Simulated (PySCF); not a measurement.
These compounds are isomers of formula C₃H₉FO₂Si₂.

A. `COC(=O)[Si@H](F)[SiH2]C`
B. `F/C=C\O[SiH2]CO[SiH3]`
C. SMILES C(O[SiH2]O/C=C\F)[SiH3]

Spectrum 1. ¹³C{¹H} NMR (computed): δ 190.4 (C), 50.4 (CH3), -11.6 (CH3).

Spectrum 2. ¹³C{¹H} NMR (computed): δ 142.6 (CH), 132.9 (CH), 49.1 (CH2).

Spectrum 3. ¹³C{¹H} NMR (computed): δ 144.4 (CH), 134.3 (CH), 56.9 (CH2).

Method: coordinates at the GFN2-xTB level, NMR shieldings at PBE0/pcSseg-1/GIAO, in PySCF 2.14 (fast rotation and ring inversion assumed for equivalent nuclei, in vacuum, one computed conformer, non-relativistic Hamiltonian).

References, each an isolated molecule treated in the same way: ¹³C (σ = 186.93 ppm) against TMS. Splittings of carbon signals by F and P are missing where no couplings were computed. Shifts are as computed. Against solution values, carbons near 30 ppm lie about +3 ppm off and those near 130 ppm about +5 ppm. Of 1211 compounds with measured shifts, 218 miss one by over three times the rms of a fit or turn the order of signals round; such compounds aren't used in these exercises.

Which spectrum belongs to which compound?

Results:

1–A, 2–C, 3–B.

- Spectrum 1 (A): 3 ¹³C signals; δC 50.4 is a methyl carbon bonded to O; δC -11.6 is a methyl carbon bonded to Si.
- Spectrum 2 (C): 3 ¹³C signals; δC 132.9 is an alkene carbon bearing oxygen; δC 49.1 is an sp3 CH2 bonded to O and Si.
- Spectrum 3 (B): 3 ¹³C signals; δC 134.3 is an alkene carbon bearing oxygen; δC 56.9 is an sp3 CH2 bonded to O and Si.

Timing: 3 timed runs behind this (PBE0/pcSseg-1 NMR shielding; inputs of 17 atoms) took 25 to 72 s of wall time each, on one thread of AMD EPYC 9R45 or Arm Neoverse N1. The hosts were shared with other jobs, which can slow a run.
